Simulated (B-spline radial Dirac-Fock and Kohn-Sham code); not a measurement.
Level of theory: multi-electron Dirac-Fock with separately optimised hole states, Breit and Lamb-shift corrections added in first order; a radial finite-basis atomic code. Correlation and solid-state effects are left out.

Q: Identify the element and charge state from the binding energies below (tabulated ground configuration; the least bound level is included).

```csv
level,binding energy (eV)
1s,106147.8
2p3/2,17682.1
3s,7005.8
3p3/2,5956.3
3d3/2,5432.0
4s,3130.8
4d,2495.1
```

A: Ra⁴⁶⁺: Z = 88 with 42 electrons, [Kr] 4d6. The hydrogen-like estimate √(E/Ry) = 88.3 for the K level lies 0.3 above Z (screening lowers it, relativity raises it); the outermost level, at 2495.1 eV, fixes the charge.

Q: An atom or ion in its tabulated ground configuration has these computed binding energies (the last is its least bound level). Which is it?

| level | binding energy (eV) |
| --- | --- |
| L2 | 5118.4 |
| L3 | 4823.4 |
| M1 | 1332.4 |
| M2 | 1191.5 |
| N1 | 428.8 |
| N3 | 361.8 |
| N4,5 | 277.0 |

A: I¹²⁺: Z = 53 with 41 electrons, [Kr] 4d5.
